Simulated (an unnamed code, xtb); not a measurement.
GFN2-xTB against PBE0-D3(BJ) for C5H10, multiplicity 1. Each level is taken at its own relaxed geometries (xtb for GFN2-xTB; the unnamed code for the rest; where no basis is named, def2-TZVP; DFT functionals carry a dispersion term only where D3 is named).

The structure compared is the lowest at PBE0-D3(BJ) among those that both levels reach and that pass the checks made (modes over 15 cm⁻¹, clear bonding, no singlet with degenerate open orbitals and, where defined, T1 under 0.022 for singlets or 0.03 for open shells and <S²> within 0.1 of the pure value). Its geometry at PBE0-D3(BJ):

```xyz
15

C      1.8302    -0.0787    -0.1736
C     -0.9865     1.3007    -0.1186
C     -1.4288    -0.8798     0.9561
C     -0.6836    -0.1421     0.1390
C      0.5051    -0.7183    -0.5750
H      2.6636    -0.5559    -0.6939
H      1.9997    -0.1801     0.9011
H      1.8573     0.9853    -0.4181
H     -1.1088     1.4857    -1.1911
H     -0.1696     1.9452     0.2193
H     -1.8975     1.6149     0.3916
H     -1.2037    -1.9257     1.1352
H     -2.2880    -0.4641     1.4712
H      0.5468    -1.7944    -0.3871
H      0.3636    -0.5927    -1.6560
```
Charge 0, spin multiplicity 1.

| quantity | GFN2-xTB | PBE0-D3(BJ) | GFN2-xTB − PBE0-D3(BJ) |
|---|---|---|---|
| C[C]C(C)C (C1) above C=C(C)CC (C1) (kcal/mol) | 65.0 | 70.7 | -5.7 |
| CCC1CC1 (C1) above C=C(C)CC (C1) (kcal/mol) | -2.2 | 4.9 | -7.1 |
| C/C=C\CC (C1) above C=C(C)CC (C1) (kcal/mol) | 1.7 | 1.3 | +0.4 |
| C=CC(C)C (C1) above C=C(C)CC (C1) (kcal/mol) | 3.6 | 2.6 | +1.0 |
| CC1(C)CC1 (C2v) above C=C(C)CC (C1) (kcal/mol) | -4.7 | 2.8 | -7.5 |
| C=CCCC (C1) above C=C(C)CC (C1) (kcal/mol) | 3.8 | 3.2 | +0.6 |
| shortest C–C bond (Å) | 1.323 | 1.329 | -0.006 |
| longest C–C bond (Å) | 1.530 | 1.525 | +0.005 |
| mean C–H bond (Å) | 1.087 | 1.092 | -0.005 |
| highest mode (cm⁻¹) | 3122 | 3234 | -112 |
| harmonic zero-point energy (kcal/mol) | 84.45 | 85.78 | -1.33 |

Rows whose sign GFN2-xTB reverses: CCC1CC1 (C1) above C=C(C)CC (C1); CC1(C)CC1 (C2v) above C=C(C)CC (C1).

From some starts the two end differently, for example:
- [CH]CCCC: GFN2-xTB gives same bonds (C1 minimum); PBE0-D3(BJ) gives C=CCCC (C1 minimum, +3.2 kcal/mol above the structure compared).
- [CH][C@H](C)CC: GFN2-xTB gives same bonds (C1 minimum); PBE0-D3(BJ) gives C[C@@H]1C[C@@H]1C (Cs minimum, +4.5 kcal/mol above the structure compared).

Energy differences are electronic, without zero-point terms. The ab initio and DFT runs are restricted. Only some starts were tried; other isomers or loose complexes may lie lower. Modes are matched by rank, not by symmetry. 

PBE0-D3(BJ) is itself an approximate functional, so these are differences between two approximations. Differences are taken before rounding.
The multiplicity was held at 1; other spin states were not compared, and one may lie lower.
Bonds are judged by distance (1.2 times the sum of covalent radii, 1.32 for bridging hydrogen, 1.5 where pieces are held stiffly; atoms across a flat four-ring of two O, N, S or halogen bridges, and doubly bridged s-block atoms, are not joined).
